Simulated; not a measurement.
The thorium anion Th- inside a hard spherical wall (all orbitals vanish at R), configuration held at [Rn] 6d3 7s2 and not refilled when levels cross. Calculated with a radial shooting solver on a logarithmic mesh with Libxc functionals: scalar-relativistic Kohn-Sham, PBE, spin-polarised, spherical densities, point nucleus; open shells are filled with parallel spins first (spin-orbit coupling, left out, can overturn this in heavy ions). Eigenvalues in eV for spin up, with the zero of energy where the potential of the charges vanishes at infinity; a dash marks a level that is unbound or too diffuse for the functional's potential to be trusted. A positive occupied level is held by the wall or, in an anion where self-interaction has pushed it up, behind a barrier. The pressure on the wall is -dE/dV.

[
 {"R (bohr)": "15", "E (hartree)": "-26447.6613", "kinetic (hartree)": "30866.143", "e(6s)": "-40.307", "e(6p)": "-18.017", "e(7s)": "-0.215", "e(6d)": "1.472", "e(7p, empty)": "2.138", "e(7d, empty)": "3.598", "pressure (GPa)": "0.00504"},
 {"R (bohr)": "12", "E (hartree)": "-26447.6576", "kinetic (hartree)": "30866.162", "e(6s)": "-40.038", "e(6p)": "-17.753", "e(7s)": "-0.024", "e(6d)": "1.699", "e(7p, empty)": "2.542", "e(7d, empty)": "4.960", "pressure (GPa)": "0.0419"},
 {"R (bohr)": "10", "E (hartree)": "-26447.6471", "kinetic (hartree)": "30866.217", "e(6s)": "-39.547", "e(6p)": "-17.273", "e(7s)": "0.329", "e(6d)": "2.106", "e(7p, empty)": "3.182", "e(7d, empty)": "6.741", "pressure (GPa)": "0.224"},
 {"R (bohr)": "7", "E (hartree)": "-26447.5386", "kinetic (hartree)": "30866.698", "e(6s)": "-36.996", "e(6p)": "-14.843", "e(7s)": "2.459", "e(6d)": "4.232", "e(7p, empty)": "6.652", "e(7d, empty)": "14.199", "pressure (GPa)": "4.58"},
 {"R (bohr)": "6", "E (hartree)": "-26447.3845", "kinetic (hartree)": "30867.303", "e(6s)": "-34.887", "e(6p)": "-12.897", "e(7s)": "4.708", "e(6d)": "6.130", "e(7p, empty)": "10.178", "e(7d, empty)": "20.579", "pressure (GPa)": "15.3"},
 {"R (bohr)": "5", "E (hartree)": "-26446.9788", "kinetic (hartree)": "30868.842", "e(6s)": "-31.319", "e(6p)": "-9.677", "e(7s)": "9.660", "e(6d)": "9.743", "e(7p, empty)": "17.696", "e(7d, empty)": "32.659", "pressure (GPa)": "61.8"},
 {"R (bohr)": "3.5", "E (hartree)": "-26443.9310", "kinetic (hartree)": "30880.500", "e(6s)": "-18.167", "e(6p)": "3.023", "e(7s)": "38.061", "e(6d)": "26.817", "e(7p, empty)": "56.278", "e(7d, empty)": "85.083", "pressure (GPa)": "957"},
 {"R (bohr)": "2", "E (hartree)": "-26402.3038", "kinetic (hartree)": "31017.215", "e(6s)": "62.149", "e(6p)": "102.24", "e(7s)": "275.18", "e(6d)": "161.82", "e(7p, empty)": "330.65", "e(7d, empty)": "400.64", "pressure (GPa)": "55700"},
 {"R (bohr)": "1.5", "E (hartree)": "-26301.1339", "kinetic (hartree)": "31313.835", "e(6s)": "232.58", "e(6p)": "307.57", "e(7s)": "683.77", "e(6d)": "403.84", "e(7p, empty)": "775.81", "e(7d, empty)": "873.21", "pressure (GPa)": "400000"}
]

Timing: 9 timed runs behind this needed 0.36 to 0.42 s of wall time each (median 0.37 s), on one thread (processor not recorded).
